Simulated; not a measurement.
Computed with an electronic-structure code on PBE0-D4/def2-TZVP structures; ΔE is electronic, products minus reactants. CCSD(T)/CBS adds triple-zeta CCSD(T) − MP2 to the extrapolated MP2 energy (def2 sets, frozen cores). This one scheme is used for every species. Functionals use def2-TZVPP. For Ga outer-core shells are correlated without core-valence functions, which leaves a few kJ/mol of doubt a bond. Scalar relativity is left out up to krypton. Each species was taken in one conformer, which may not be the lowest.

Consider the ligand exchange at a Ga–C bond: `[CH3][Ga]([F])[SH]` + CH₃OH → `C[O][Ga]([F])[SH]` + CH₄.

| level | ΔE (kcal/mol) |
| --- | --- |
| PBE-D4 | -12.1 |
| SCS-MP2/def2-QZVPP | -14.4 |

Question: What does CCSD(T)/CBS give? (Best estimate.)

Answer: the program gave: -12.7 kcal/mol. The listed levels differ from it by 0.6, -1.7 kcal/mol.

Largest T1 diagnostic among the species: 0.014.

In def2-TZVPP, CCSD(T) changes the Hartree–Fock value by +1.2 kcal/mol (the triples alone add −0.2 kcal/mol) and MP2 changes it by +0.9 kcal/mol. At CCSD(T), def2-SVP lies −5.2 kcal/mol from the extrapolated value and def2-TZVPP −1.5 kcal/mol.

CCSD(T)/CBS has its own doubt, a few kJ/mol and more with outer-core shells, so smaller differences from it don't rank the levels.

Wall-clock times of runs on species here (5 to 9 atoms): PBE-D4/def2-TZVPP single point (4 runs), 0.3 to 3.3 s each on 2 to 4 threads; PBE0-D4/def2-TZVP vibrational analysis (4 runs), 1.7 to 93 s each on 2 to 4 threads, plus one NVIDIA H100 GPU for one of the runs. They ran on AMD EPYC 7R13 or Arm Neoverse V1 (where recorded). Some hosts and some GPUs were shared, so the times are rough. The program was a development build.
